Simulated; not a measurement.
Values are calculated unless marked as measured or tabulated.
Cn0.625+, 111.375 electrons, occupied as [Rn] 5f14 6d9.375 7s2 (fractional occupations, a model configuration). Code: a radial shooting solver on a logarithmic mesh with Libxc functionals. Model: scalar-relativistic Kohn-Sham, PBE, spin-unpolarised, spherical densities, point nucleus.

Radial electron density D(r) = 4 pi r^2 rho(r):

```
   r/bohr * D(r) (the largest magnitude, 234, reaches the edge; | marks zero)
0.0009749 |               *
 0.001135 |                  *
 0.001321 |                    *
 0.001538 |                       *
 0.001805 |                          *
 0.002101 |                             *
 0.002446 |                                *
 0.002871 |                                   *
 0.003342 |                                      *
 0.003891 |                                       *
 0.004566 |                                         *
 0.005315 |                                         *
 0.006188 |                                        *
 0.007203 |                                       *
 0.008453 |                                     *
 0.009841 |                                   *
  0.01146 |                                  *
  0.01344 |                                  *
  0.01565 |                                    *
  0.01822 |                                        *
  0.02138 |                                              *
  0.02489 |                                                   *
  0.02898 |                                                      *
  0.03374 |                                                      *
  0.03959 |                                                  *
  0.04609 |                                             *
  0.05365 |                                           *
  0.06296 |                                            *
   0.0733 |                                                 *
  0.08533 |                                                      *
   0.1001 |                                                     *
   0.1166 |                                              *
   0.1357 |                                       *
    0.158 |                                    *
   0.1854 |                                        *
   0.2158 |                                          *
   0.2513 |                                     *
   0.2949 |                           *
   0.3433 |                   *
   0.3996 |                *
    0.469 |                 *
    0.546 |                *
   0.6356 |             *
   0.7399 |          *
   0.8683 |       *
    1.011 |     *
    1.177 |    *
    1.381 |  *
    1.608 | *
    1.872 | *
    2.196 |*
    2.557 |*
    2.977 *
    3.465 *
    4.067 *
    4.734 *
    5.511 *
    6.468 *
    7.529 *
```

D(r) has 5 maxima, at r = 0.00511, 0.0309, 0.0902, 0.212, 0.488 bohr, and minima at 0.0121, 0.0550, 0.154, 0.406 bohr, inside which lie 1.77, 10.46, 30.25, 62.88 electrons.

Timing: the run behind this took 0.27 s of wall time on one thread (processor not recorded).
